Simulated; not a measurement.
Consider the formal exchange of groups at the Si–N bond: `N[Si](F)(F)Cl` + `C/N=C(/O)C#N` → `N#C[Si](F)(F)Cl` + `C/N=C(\N)O`.

Computed with an electronic-structure code on PBE0-D4/def2-TZVP structures; ΔE is electronic, products minus reactants. CCSD(T)/CBS adds triple-zeta CCSD(T) − MP2 to the extrapolated MP2 energy (def2 sets, frozen cores). This one scheme is used for every species. Double bonds are as drawn, so ΔE can hold a change between cis and trans. DFT in def2-TZVPP. Each species was taken in one conformer, which may not be the lowest.

`N[Si](F)(F)Cl`:

```xyz
7

N     0.593    0.363    0.839
Si   -0.191   -0.171   -0.543
F    -0.207    0.999   -1.600
F     0.598   -1.404   -1.130
Cl   -2.117   -0.775   -0.327
H     0.921   -0.286    1.535
H     0.403    1.273    1.225
```

`C/N=C(/O)C#N`:

Cartesian coordinates in Å:
```
C 0.870 -1.096 0.389
N 0.456 0.255 0.655
C -0.425 0.823 -0.034
O -0.829 2.080 0.193
C -1.124 0.224 -1.153
N -1.637 -0.316 -2.029
H 1.946 -1.103 0.202
H 0.359 -1.566 -0.458
H 0.699 -1.699 1.284
H -0.315 2.397 0.950
```

`N#C[Si](F)(F)Cl`:

```xyz
6

N    -1.388    2.025    0.027
C    -0.750    1.067    0.049
Si    0.272   -0.446    0.056
F    -0.679   -1.678    0.236
F     1.244   -0.374    1.283
Cl    1.301   -0.595   -1.651
```

`C/N=C(\N)O`:

```xyz
11

C    -0.686   -1.227   -0.637
N    -0.908    0.160   -0.329
C     0.012    0.782    0.278
N     1.210    0.304    0.723
O    -0.145    2.080    0.603
H    -1.554   -1.626   -1.164
H     0.185   -1.384   -1.293
H    -0.538   -1.841    0.263
H     1.908    0.985    0.964
H     1.546   -0.544    0.302
H    -1.029    2.310    0.290
```

| level | ΔE (kJ/mol) |
| --- | --- |
| r2SCAN-D4 | 38.7 |
| ωB97X-V | 32.9 |
| ωB97M-V | 34.4 |
| PBE | 38.7 |
| HF/def2-TZVPP | 30.1 |
| MP2/def2-TZVPP | 39.3 |
| HF/def2-QZVPP | 30.2 |
| SCS-MP2/def2-QZVPP | 39.2 |

Task: What does CCSD(T)/CBS give? (Estimate.)

Result: the program gave: +38.7 kJ/mol. The listed levels differ from it by 0.0, -5.8, -4.3, 0.0, -8.6, 0.6, -8.5, 0.5 kJ/mol.

Largest T1 diagnostic among the species: 0.014.

In def2-TZVPP, CCSD(T) changes the Hartree–Fock value by +7.5 kJ/mol (the triples alone add +1.4 kJ/mol) and MP2 changes it by +9.2 kJ/mol.

CCSD(T)/CBS has its own doubt, a few kJ/mol and more with outer-core shells, so smaller differences from it don't rank the levels.

Wall times of runs on species here (6 to 11 atoms): PBE0-D4/def2-TZVPP single point (4 runs), 1.8 to 8.5 s each on 2 to 4 threads; wB97X-V/def2-TZVPP single point (4 runs), 6 to 51 s each on 2 to 4 threads; wB97M-V/def2-TZVPP single point (4 runs), 8.5 to 74 s each on 2 to 4 threads; MP2/def2-QZVPP single point (3 runs), 9.5 to 22 s each on 4 threads; CCSD(T)/def2-QZVPP single point, 40 s on one NVIDIA H100 GPU, with 2 threads; PBE0-D4/def2-TZVP vibrational analysis (2 runs), 39 s to 1.7 min each on 4 threads. They ran on various Arm Neoverse and Intel Xeon processors (where recorded). Some hosts and some GPUs were shared with other jobs. The program was a development build.
